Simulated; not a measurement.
Ta4+, 69 electrons, occupied as [Kr] 4d10 4f14 5p6 5d1 5f2 (not the ground configuration). Method: Dirac Kohn-Sham, LDA (Slater exchange, Perdew-Wang correlation), spin-unpolarised, spherical densities, finite nucleus; open shells are shared between the two j in proportion to 2j + 1; Fermi nuclear charge, rms radius 5.3507 fm; computed with a radial shooting solver on a logarithmic mesh with Libxc functionals.

Normalised radial functions P(r) = r R(r) (large component), r in bohr:

```
   r/bohr * 5s1/2, o 4f7/2 (the largest magnitude, 1.28, reaches the edge; | marks zero, & curves that meet)
 0.003622                             o  *
 0.004909                             o   *
 0.006653                             o   *
 0.009017                             o   *
  0.01222                             o   *
  0.01656                             o *
  0.02245                             &
  0.03018                          *  o
   0.0409                       *     o
  0.05543                       *     |o
  0.07512                          *  | o
   0.1018                             |  &
    0.138                             |      o *
    0.187                             |      *     o
   0.2534                         *   |                   o
   0.3407                *            |                        o
   0.4618                     *       |                          o
   0.6259                             |        *              o
   0.8482                             |                 o    *
     1.15                             |          o           *
    1.558                             |    o       *
    2.111                             | o *
    2.862                             o*
    3.847                             &
    5.214                             &
    7.067                             &
    9.577                             &
```

5s1/2 (empty): eigenvalue -132.06 eV, 4 radial nodes at r = 0.0223, 0.0889, 0.231, 0.543 bohr, <r> = 1.07 bohr, 90 % of the charge inside 1.52 bohr. 4f7/2: eigenvalue -86.155 eV, 0 radial nodes, <r> = 0.625 bohr, 90 % of the charge inside 1.04 bohr.

Cost: the run behind this took 0.24 s on one thread (processor not recorded).
